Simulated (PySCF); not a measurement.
Isomers of C5H10F2OSi, mass 152.047 u with the commonest isotopes. Method: PBE0/pcSseg-1 in PySCF (dipole) on a GFN2-xTB geometry, gas phase. One conformer each, none proved a minimum here; rigid rotors.

Problem. Order these by rotational constant B, largest first.
A. `[CH3:1][O:2][Si@H:3]([CH3:4])[C:5]([CH3:6])=[C:7]([F:8])[F:9]` with C1–O2–Si3–C4 -58°, O2–Si3–C5–C6 8°
B. `[CH3:1][CH2:2][C:3]([SiH2:4][O:5][CH3:6])=[C:7]([F:8])[F:9]` with C1–C2–C3–Si4 -72°, C2–C3–Si4–O5 -11°, C3–Si4–O5–C6 180°
C. `[CH3:1]/[C:2](=[CH:3]\[CH2:4][F:5])[O:6][SiH2:7][CH2:8][F:9]` with C2–C3–C4–F5 -57°, C1–C2–O6–Si7 8°, C2–O6–Si7–C8 180°, O6–Si7–C8–F9 180°
D. `[CH3:1][C:2](=[O:3])[C@@H:4]([CH3:5])[CH2:6][SiH:7]([F:8])[F:9]` with C1–C2–C4–C5 37°, C2–C4–C6–Si7 44°, C4–C6–Si7–F8 142°
E. `[CH3:1][CH2:2][O:3][SiH2:4][C:5]([CH3:6])=[C:7]([F:8])[F:9]` with C1–C2–O3–Si4 60°, C2–O3–Si4–C5 175°, O3–Si4–C5–C6 0°
F. `[OH:1][SiH2:2]/[C:3](=[CH:4]/[CH2:5][F:6])[CH2:7][CH2:8][F:9]` with H–O1–Si2–C3 56°, O1–Si2–C3–C4 -4°, C3–C4–C5–F6 -173°, Si2–C3–C7–C8 85°, C3–C7–C8–F9 65°

Solution. F (941.9 MHz), D (900.5 MHz), B (840.7 MHz), A (802.6 MHz), E (616.0 MHz), C (456.7 MHz).

Problem. Order these by radius of gyration √(Σ m r²/M), smallest first.
A. `[CH3:1]/[C:2](=[CH:3]\[CH2:4][F:5])[O:6][SiH2:7][CH2:8][F:9]` with C2–C3–C4–F5 -57°, C1–C2–O6–Si7 8°, C2–O6–Si7–C8 180°, O6–Si7–C8–F9 180°
B. `[CH3:1][CH2:2][O:3][SiH2:4][C:5]([CH3:6])=[C:7]([F:8])[F:9]` with C1–C2–O3–Si4 60°, C2–O3–Si4–C5 175°, O3–Si4–C5–C6 0°
C. `[OH:1][SiH2:2]/[C:3](=[CH:4]/[CH2:5][F:6])[CH2:7][CH2:8][F:9]` with H–O1–Si2–C3 56°, O1–Si2–C3–C4 -4°, C3–C4–C5–F6 -173°, Si2–C3–C7–C8 85°, C3–C7–C8–F9 65°
D. `[CH3:1][C:2](=[O:3])[C@@H:4]([CH3:5])[CH2:6][SiH:7]([F:8])[F:9]` with C1–C2–C4–C5 37°, C2–C4–C6–Si7 44°, C4–C6–Si7–F8 142°
E. `[CH3:1][O:2][Si@H:3]([CH3:4])[C:5]([CH3:6])=[C:7]([F:8])[F:9]` with C1–O2–Si3–C4 -58°, O2–Si3–C5–C6 8°

Solution. D (2.184 Å), E (2.308 Å), C (2.411 Å), B (2.512 Å), A (2.806 Å).

Problem. Order these by dipole moment, largest first.
A. `[CH3:1][C:2](=[O:3])[C@@H:4]([CH3:5])[CH2:6][SiH:7]([F:8])[F:9]` with C1–C2–C4–C5 37°, C2–C4–C6–Si7 44°, C4–C6–Si7–F8 142°
B. `[CH3:1]/[C:2](=[CH:3]\[CH2:4][F:5])[O:6][SiH2:7][CH2:8][F:9]` with C2–C3–C4–F5 -57°, C1–C2–O6–Si7 8°, C2–O6–Si7–C8 180°, O6–Si7–C8–F9 180°
C. `[CH3:1][O:2][Si@H:3]([CH3:4])[C:5]([CH3:6])=[C:7]([F:8])[F:9]` with C1–O2–Si3–C4 -58°, O2–Si3–C5–C6 8°
D. `[CH3:1][CH2:2][C:3]([SiH2:4][O:5][CH3:6])=[C:7]([F:8])[F:9]` with C1–C2–C3–Si4 -72°, C2–C3–Si4–O5 -11°, C3–Si4–O5–C6 180°

Solution. A (5.71 D), C (2.56 D), D (2.42 D), B (1.62 D).

```tsv
SMILES	point group	Ia (u·Å²)	Ib (u·Å²)	Ic (u·Å²)	κ	μa (D)	μb (D)	μc (D)
C/C(=C\CF)O[SiH2]CF	C1	112.84	1106.52	1175.33	-0.99	0.78	0.20	1.40
CC(=O)[C@@H](C)C[SiH](F)F	C1	207.77	561.21	681.96	-0.81	5.45	1.68	0.32
CO[Si@H](C)C(C)=C(F)F	C1	216.89	629.70	773.21	-0.82	2.51	0.01	0.53
CCC([SiH2]OC)=C(F)F	C1	246.83	601.16	795.32	-0.71	2.39	0.35	0.05
CCO[SiH2]C(C)=C(F)F	C1	157.78	820.42	940.70	-0.94	2.59	0.53	0.11
O[SiH2]/C(=C/CF)CCF	C1	393.75	536.54	836.66	-0.01	0.43	2.27	0.46
```

Time and hardware: 6 timed runs behind this (PBE0/pcSseg-1 NMR shielding; inputs of 19 atoms) needed 31 to 73 s of wall time each (median 63 s), on one thread of various Arm Neoverse processors. The hosts were shared with other jobs, which can slow a run.
